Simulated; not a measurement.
The numbers below are computed, except where a source is named.
Neutral calcium, 20 electrons, occupied as [Ar] 4s2.

Code: a radial shooting solver on a logarithmic mesh with Libxc functionals. Model: non-relativistic Kohn-Sham, LDA (Slater exchange, Perdew-Wang correlation), spin-polarised, spherical densities, point nucleus.

Energy parts (hartree):
| part | energy |
|---|---|
| total | -675.73530 |
| kinetic | 674.65494 |
| electron-nucleus | -1601.45699 |
| Hartree | 285.20205 |
| exchange-correlation | -34.13530 |

Orbitals (lengths in bohr, moments of r in powers of bohr; r(max) is where P^2 peaks):
orbital	occ.	eigenvalue (hartree)	r(max)	<r>
1s	2	-143.9351	0.05092	0.07754
2s	2	-15.04666	0.3029	0.3680
2p	6	-12.28513	0.2474	0.3292
3s	2	-1.70610	0.9986	1.165
3p	6	-1.03036	1.048	1.275
4s	2	-0.14147	3.340	3.989

The highest occupied level is 4s at -3.850 eV. Virial ratio -V/T = 2.00160. The density falls to 0.001 e/bohr^3 at r = 5.07 bohr.

Timing: the calculation behind this took 0.16 s of wall time on one thread (processor not recorded).
